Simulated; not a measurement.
`[ZnH][O][GeH3]` + `CF` → `F[CH2][ZnH]` + `[OH][GeH3]`  (formal exchange of groups at a Zn–O bond)

Gas-phase electronic energies from the program, PBE0-D4/def2-TZVP geometries. CCSD(T)/CBS adds triple-zeta CCSD(T) − MP2 to the extrapolated MP2 energy (def2 sets, frozen cores). This one scheme is used for every species. Functionals use def2-TZVPP. HSE06 is defined as in plane-wave codes. For Ge outer-core shells are correlated without core-valence functions, which leaves a few kJ/mol of doubt a bond. Scalar relativity is left out up to krypton.

```
         species  HSE06 energy (Eh)
`[ZnH][O][GeH3]`        -3933.47659
            `CF`         -139.64825
   `F[CH2][ZnH]`        -1918.76482
    `[OH][GeH3]`        -2154.32460
```

(1) Work out ΔE.

Largest T1 diagnostic among the species: 0.016.

Results:

(1) ΔE = (-1918.76482) + (-2154.32460) − (-3933.47659) − (-139.64825) = 0.03542 Eh = +0.96 eV. CCSD(T)/CBS gives +1.09 eV.

At CCSD(T), def2-SVP lies +0.18 eV from the extrapolated value and def2-TZVPP +0.00 eV. From PBE to PBE0 (25 % exact exchange), in def2-TZVPP and without D4, ΔE moves by +0.05 eV. Leaving LDA and LC-ωPBE aside and taking each functional with its dispersion term where it has one, the values, not all of them listed here, spread over 0.20 eV, from revPBE-D4 to BHLYP-D4.

Wall times of runs on species here (5 to 7 atoms): CCSD(T)/def2-SVP single point (2 runs), 0.25 to 0.45 s each; PBE0-D4/def2-TZVP vibrational analysis (4 runs), 7.5 to 86 s each. They ran on 2 to 4 threads of various Intel Xeon processors (where recorded). Some hosts were shared, and the program was a development build.
